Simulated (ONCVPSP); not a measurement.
Scattering properties, ONCV potential for hydrogen

ONCVPSP 4.0.1 input, shortened (lines: element, Z, core and valence counts, functional; n l f; lmax; l rc ep ncon nbas qcut; lloc lpopt rc5 dvloc0; l nproj debl; icmod fcfact rcfact), PW91, scalar-relativistic:

```
  H 1.00    0    1  -109134      upf
    1    0    1.00
    1
    0    1.25    0.00    4    9    5.90
    1    1.10    0.10    4    7    6.50
    4    5    0.75    6.00
    0    2    1.60
    1    2    3.90
    0    0.00    0.00
```

The phase is arctan(r·R′/R) of the radial function R(r), unwrapped; energies in Ha, scanned from -2 to 5 Ha. A pole is an energy at which the radial function vanishes at the test radius. The pseudo phase is shifted by a multiple of π to meet the all-electron one at the reference energy, and phase errors are pseudo minus all-electron; the curves can meet again beyond the range given. Levels narrower than the energy grid can be missing from the lists of poles.

```tsv
channel	radius (bohr)	reference energy (Ha)	poles, all-electron	poles, pseudo	unbroken range about the reference energy with phases within 0.05 rad	phase error 1 Ha above the reference energy (rad)
s	1.27	-0.24	1.29	1.29	the whole range	+0.000
p	1.12	0.10	none	none	the whole range	-0.000
```

Phases in the p channel:

| E (Ha) | all-electron | pseudo |
| --- | --- | --- |
| -1.98 | 0.996 | 0.996 |
| -1.80 | 0.971 | 0.971 |
| -1.62 | 0.944 | 0.944 |
| -1.44 | 0.914 | 0.914 |
| -1.26 | 0.881 | 0.881 |
| -1.08 | 0.844 | 0.844 |
| -0.90 | 0.802 | 0.802 |
| -0.72 | 0.755 | 0.755 |
| -0.54 | 0.702 | 0.702 |
| -0.36 | 0.642 | 0.642 |
| -0.18 | 0.574 | 0.574 |
| 0.00 | 0.496 | 0.496 |
| 0.18 | 0.409 | 0.409 |
| 0.36 | 0.311 | 0.311 |
| 0.54 | 0.203 | 0.203 |
| 0.72 | 0.085 | 0.085 |
| 0.90 | -0.040 | -0.040 |
| 1.08 | -0.169 | -0.169 |
| 1.26 | -0.297 | -0.297 |
| 1.44 | -0.422 | -0.422 |
| 1.62 | -0.539 | -0.539 |
| 1.80 | -0.647 | -0.647 |
| 1.98 | -0.744 | -0.744 |
| 2.16 | -0.831 | -0.831 |
| 2.34 | -0.908 | -0.908 |
| 2.52 | -0.976 | -0.976 |
| 2.70 | -1.036 | -1.036 |
| 2.88 | -1.090 | -1.090 |
| 3.06 | -1.137 | -1.137 |
| 3.24 | -1.179 | -1.179 |
| 3.42 | -1.217 | -1.217 |
| 3.60 | -1.251 | -1.251 |
| 3.78 | -1.282 | -1.282 |
| 3.96 | -1.310 | -1.310 |
| 4.14 | -1.336 | -1.336 |
| 4.32 | -1.360 | -1.360 |
| 4.50 | -1.382 | -1.382 |
| 4.68 | -1.402 | -1.402 |
| 4.86 | -1.421 | -1.421 |

Timing: the ONCVPSP run behind this took 1.8 s of wall time on one thread (processor not recorded).
